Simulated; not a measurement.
Reactions of `FC[SiH2]CI`.

Isolated molecules relaxed with PBE0-D4/def2-TZVP; ΔE leaves out vibrations. CCSD(T)/CBS adds triple-zeta CCSD(T) − MP2 to the extrapolated MP2 energy (def2 sets, frozen cores). This one scheme is used for every species. Functionals use def2-TZVPP. def2 core potentials past Kr. For I, Sn outer-core shells are correlated without core-valence functions, which leaves a few kJ/mol of doubt a bond. One conformer a species, not always the lowest. Close contacts that the SMILES don't draw, and that count in the energies: Al···F 2.01 Å in `FC[SiH2][NH][AlH2]`.

```
                                                  reaction  CCSD(T)/CBS(def2) (kJ/mol)
                    `FC[SiH2]CI` + HI → `ICI` + `FC[SiH3]`                          60
`FC[SiH2]CI` + `[NH2][AlH2]` → `FC[SiH2][NH][AlH2]` + `CI`                         -78
     `FC[SiH2]CI` + `N[SiH2]F` → `FCN[SiH2]F` + `[SiH3]CI`                          22
               `FC[SiH2]CI` + `CCN` → `CCNCF` + `[SiH3]CI`                           4
                      `FC[SiH2]CI` + H₂ → `C[SiH2]CF` + HI                           ?
   `FC[SiH2]CI` + `[F][SnH3]` → `FC[SiH2][SnH2][F]` + `CI`                           ?
                   `FC[SiH2]CI` + BH₃ → `B[SiH2]CF` + `CI`                          23
```

(1) Fill in the missing values. (An estimate is asked.)

Largest T1 diagnostic: 0.014, for `[F][SnH3]`.

Results:

(1) The calculation gave: `FC[SiH2]CI` + H₂ → `C[SiH2]CF` + HI: -59.7 kJ/mol; `FC[SiH2]CI` + `[F][SnH3]` → `FC[SiH2][SnH2][F]` + `CI`: -23.1 kJ/mol.

Wall-clock times of runs on species here (2 to 13 atoms): PBE0-D4/def2-TZVPP single point (18 runs), 0.05 to 6 s each; PBE0-D4/def2-TZVP vibrational analysis (14 runs), 0.15 s to 3.1 min each. They ran on 2 to 4 threads of various AMD EPYC, Arm Neoverse and Intel Xeon processors (where recorded). Some hosts were shared with other jobs. The program was a development build.
